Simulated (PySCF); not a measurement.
C₆ coefficients of unlike pairs at r2SCANh

Calculated with PySCF 2.14 from the dipole response of each species, C₆(A,B) = (3/π) ∫ α_A(iu) α_B(iu) du, in atomic units, from isotropic polarisabilities. For ions this is the dispersion term alone; charge-induced terms of lower order in 1/R come first.

```json
{"species": "Fr⁺", "configuration": "[Rn] (1S)", "basis": "aug-cc-pVTZ-X2C (10s9p7d4f)", "relativity": "spin-free X2C", "α (bohr³)": "19.72", "C₆ (like pair)": "202.1"}
{"species": "Al⁺", "configuration": "[Ne] 3s2 (1S)", "basis": "aug-cc-pV(D+d)Z (5s4p3d)", "relativity": "none", "α (bohr³)": "25.05", "C₆ (like pair)": "132.9"}
{"species": "P⁺", "configuration": "[Ne] 3s2 3p2 (3P)", "basis": "aug-cc-pCVQZ-DK (10s9p7d5f3g)", "relativity": "spin-free X2C", "α (bohr³)": "14.32", "C₆ (like pair)": "76.13"}
{"species": "Au", "configuration": "[Xe] 4f14 5d10 6s1 (2S)", "basis": "aug-cc-pVTZ-PP with one added diffuse shell each of s, p, d, f, g type with ECP60MDF (7s7p6d4f3g)", "relativity": "core potential", "α (bohr³)": "39.26", "C₆ (like pair)": "370.8"}
```

Q: Estimate C₆ for P⁺ with Fr⁺.

A: The integral gives 122.1. The combination rule 2 C_A C_B / (C_A α_B/α_A + C_B α_A/α_B) gives 122.3 and the geometric mean 124.0.

No spin-orbit coupling is included.

The other pairs:

```json
{"pair": "Au, P⁺", "C₆": "165.9"}
{"pair": "P⁺, Al⁺", "C₆": "96.85"}
{"pair": "Au, Fr⁺", "C₆": "264.3"}
{"pair": "Al⁺, Fr⁺", "C₆": "148.8"}
{"pair": "Au, Al⁺", "C₆": "217.8"}
```
